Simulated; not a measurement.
The numbers below are computed, except where a source is named.
Dispersion coefficients C6 (hartree bohr^6) between ground-configuration atoms and ions, from the Casimir-Polder integral (3/pi) of alpha_A(iw) alpha_B(iw). Code: a radial shooting solver on a logarithmic mesh with Libxc functionals. Model: non-relativistic Kohn-Sham, LB94 model potential, spin-polarised, spherical densities, point nucleus; open shells are filled with parallel spins first (spin-orbit coupling, left out, can overturn this in heavy ions). Response by self-consistent Sternheimer equations with the Hartree and adiabatic LDA kernel. For heavy and open-shell atoms this level of theory can miss by tens of per cent.

| C6 | Hf | Ir2+ | Cl | Rn | Bk2+ | W3+ | I | Ca+ | Pa+ | Bi+ |
|---|---|---|---|---|---|---|---|---|---|---|
| Hf | 1212 |  |  |  |  |  |  |  |  |  |
| Ir2+ | 203.4 | 56.47 |  |  |  |  |  |  |  |  |
| Cl | 300.9 | 69.75 | 94.26 |  |  |  |  |  |  |  |
| Rn | 651.6 | 145.4 | 198.1 | 418.5 |  |  |  |  |  |  |
| Bk2+ | 231.7 | 66.29 | 80.89 | 168.3 | 77.94 |  |  |  |  |  |
| W3+ | 156.0 | 44.38 | 54.06 | 112.7 | 52.18 | 34.96 |  |  |  |  |
| I | 594.7 | 129.5 | 178.2 | 377.0 | 149.6 | 100.1 | 340.0 |  |  |  |
| Ca+ | 679.1 | 108.4 | 161.9 | 352.1 | 123.1 | 83.00 | 322.1 | 384.2 |  |  |
| Pa+ | 1397 | 232.1 | 342.8 | 743.2 | 264.3 | 178.0 | 678.5 | 785.7 | 1613 |  |
| Bi+ | 527.0 | 115.1 | 157.0 | 332.8 | 133.2 | 89.24 | 300.0 | 285.8 | 601.8 | 265.3 |

Static polarisabilities (bohr^3): Hf ([Xe] 4f14 5d2 6s2) 95.34, Ir2+ ([Xe] 4f14 5d7) 8.786, Cl ([Ne] 3s2 3p5) 14.92, Rn ([Rn]) 33.99, Bk2+ ([Rn] 5f9) 9.669, W3+ ([Xe] 4f14 5d3) 6.614, I ([Kr] 4d10 5s2 5p5) 31.78, Ca+ ([Ar] 4s1) 59.53, Pa+ ([Rn] 5f2 7s2) 115.0, Bi+ ([Hg] 6p2) 28.57. The combination rule 2 Ca Cb / ((alpha_b/alpha_a) Ca + (alpha_a/alpha_b) Cb) gives 160.9 for Pa+-W3+, against 178.0 from the integral.

Timing: 10 timed runs behind this took 0.51 to 2.5 s of wall time each (median 2 s), on one thread (processor not recorded).
